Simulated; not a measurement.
Reactions of C$_{2}$H$_{6}$F$_{2}$OSi, SMILES `C[Si](F)(F)CO`.

Isolated molecules relaxed with PBE0-D4/def2-TZVP; ΔE leaves out vibrations. CBS: MP2 limit from def2 TZ/QZ plus the TZ coupled-cluster correction, frozen cores. This one scheme is used for every species. Double bonds are as drawn, so ΔE can hold a change between cis and trans. Functionals use def2-TZVPP. def2 core potentials past Kr. For As, I, Zr outer-core shells are correlated without core-valence functions, which leaves a few kJ/mol of doubt a bond. Scalar relativity is left out up to krypton. Each species was taken in one conformer, which may not be the lowest.

```csv
reaction,PBE0-D4 (kcal/mol),HF/CBS(def2) (kcal/mol)
`C[Si](F)(F)CO` + `C/C=C/I` → `C/C=C(\C)I` + `OC[SiH](F)F`,12.0,12.7
`C[Si](F)(F)CO` + `N=C=O` → `C[Si](F)(F)N=C=O` + CH₃OH,-27.0,-34.8
`C[Si](F)(F)CO` + `Cl[SiH]1CS1` → `OC[Si]1(Cl)CS1` + `C[SiH](F)F`,-2.3,-0.6
`C[Si](F)(F)CO` + SiH₄ → `C[Si](F)(F)[SiH3]` + CH₃OH,-0.7,1.5
`C[Si](F)(F)CO` + `NCN` → `NCNCO` + `C[SiH](F)F`,4.4,2.6
`C[Si](F)(F)CO` + `CI` → `C[Si](F)(F)I` + `CCO`,-26.8,-27.7
`C[Si](F)(F)CO` + `N[AsH2]` → `C[SiH](F)F` + `OCN[AsH2]`,6.3,4.0
`C[Si](F)(F)CO` + H₂O → `C[Si](O)(F)F` + CH₃OH,-29.9,-37.7
`C[Si](F)(F)CO` + `[NH2][Zr]([Cl])([Cl])[Cl]` → `C[NH][Zr]([Cl])([Cl])[Cl]` + `OC[SiH](F)F`,22.1,20.9
`C[Si](F)(F)CO` + `CC(C)C` → `CC(C)(C)C[Si](C)(F)F` + H₂O,-16.4,-10.1
```

Problem. Give the CCSD(T)/CBS values in the same order. (An estimate is asked.)

Solution. Computed: 11.5, -28.5, -2.0, 0.9, 4.0, -26.1, 5.5, -31.2, 21.8, -19.0 kcal/mol.

Largest T1 diagnostic: 0.018, for `N=C=O`.

Wall times of runs on species here (3 to 23 atoms): PBE0-D4/def2-TZVPP single point (25 runs), 0.2 to 31 s each on 2 to 6 threads, plus one NVIDIA H100 GPU for 2 of the runs; PBE0-D4/def2-TZVP vibrational analysis (20 runs), 0.8 s to 5.7 min each on 2 to 4 threads, plus one NVIDIA H100 GPU for one of the runs. They ran on various AMD EPYC, Arm Neoverse and Intel Xeon processors (where recorded). Some hosts and some GPUs were shared with other jobs. The program was a development build.
